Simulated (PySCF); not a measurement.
Gas-phase equilibrium of 1 mol SF₆, 8.9 mol O₂ at 2500 K and 0.00133 bar, among 22 species (S₂O, SO₂, SF₆, O₂, F₂, O, S₂, SF, SOF₂, S₆, F, FO, O₃, SO, S₈, SF₂, S, SF₃, F₂O, SF₄, SF₅, SO₃). Only gases are allowed; each row takes one source of thermochemistry for all species, and Cantera finds the minimum.

Computed with PySCF and rigid-rotor harmonic-oscillator thermochemistry at 1 bar. † marks an energy on the PBE0/def2-TZVP geometry and frequencies; other levels use their own. CCSD(T) freezes the core. Open shells (unrestricted) among the columns below: O₂ (multiplicity 3), O (multiplicity 3, electronic degeneracy 9), F (multiplicity 2, electronic degeneracy 6), SO (multiplicity 3), S (multiplicity 3, electronic degeneracy 9); the rest are closed-shell singlets. Spin-orbit splitting is ignored; it lowers the true energy and changes the entropy of O, F, S. CCSD(T) isn't extrapolated to the basis-set limit. The harmonic model lacks anharmonicity and excited electronic states, which grow with temperature; levels with a mode under 35 cm⁻¹ are left out. Warning, large T1 diagnostic: SO₂ (CCSD(T)/def2-SVP†).

Molecules larger than those listed are left out. Table species left out: FO2, FS2F (FSSF), SO2F2, S2F2 (SSF2).

With CCSD(T)/def2-SVP† thermochemistry: O 0.54, O₂ 0.13, F 0.28, SO₂ 6.8e-5, SO 0.0086, S 0.037, SOF₂ 1.3e-11.

Question: How far does the composition move with the other sources (PBE/def2-SVP, PBE/def2-TZVP†, LDA/def2-TZVP†, ωB97M-V/def2-TZVP†, ωB97X-V/def2-TZVP†)?

Answer: 
```
thermochemistry        x O  x O₂   x F   x SO₂    x SO      x S   x SOF₂
------------------  ------  ----  ----  ------  ------  -------  -------
CCSD(T)/def2-SVP†     0.54  0.13  0.28  6.8e-5  0.0086    0.037  1.3e-11
PBE/def2-SVP         0.018  0.53  0.38  0.0031   0.053   0.0071   6.9e-7
PBE/def2-TZVP†       0.031  0.51  0.39   0.034   0.030  0.00092   3.0e-6
LDA/def2-TZVP†      0.0013  0.54  0.39   0.059  0.0035   1.2e-5   0.0042
ωB97M-V/def2-TZVP†    0.21  0.38  0.36   0.036   0.022   0.0016   3.2e-7
ωB97X-V/def2-TZVP†    0.15  0.42  0.36   0.024   0.034   0.0028   3.1e-7
```
The most sensitive of these is SOF₂: it spans a factor of 10^8.5 over these rows; at this temperature one factor of ten is RT ln 10 = 48 kJ/mol.
